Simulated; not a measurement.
Exchange energies: the exact (Fock) value of the Kohn-Sham orbitals and density-functional approximations, as 100 (|E| - |E exact|)/|E exact|, negative where the magnitude is too small. Species: Al3+ [Ne]; P3+ [Ne] 3s2. Method: non-relativistic Kohn-Sham, exchange-only PBE, spin-polarised, spherical densities, point nucleus; computed with a radial shooting solver on a logarithmic mesh with Libxc functionals. Every spin shell is full or empty, so the densities are truly spherical. Functionals are evaluated on that one density, not self-consistently.

| functional | Al3+ | P3+ |
|---|---|---|
| exact (hartree) | -17.3929 | -21.6133 |
| LDA | -8.62 | -8.25 |
| B88 | -0.01 | +0.06 |
| PBEsol | -3.74 | -3.55 |
| PW86 | +0.51 | +0.65 |
| WC | -1.78 | -1.61 |
| AM05 | -7.37 | -7.15 |
| G96 | +0.11 | +0.13 |
| EV93 | +1.58 | +1.53 |
| revTPSS | -0.31 | -0.37 |
| SCAN | +0.35 | +0.26 |
| r2SCAN | +0.14 | +0.01 |
| TASK | -2.48 | -3.07 |

Time and hardware: of two timed runs behind this, the shorter took 0.15 s of wall time and the longer 0.16 s, on one thread (processor not recorded).
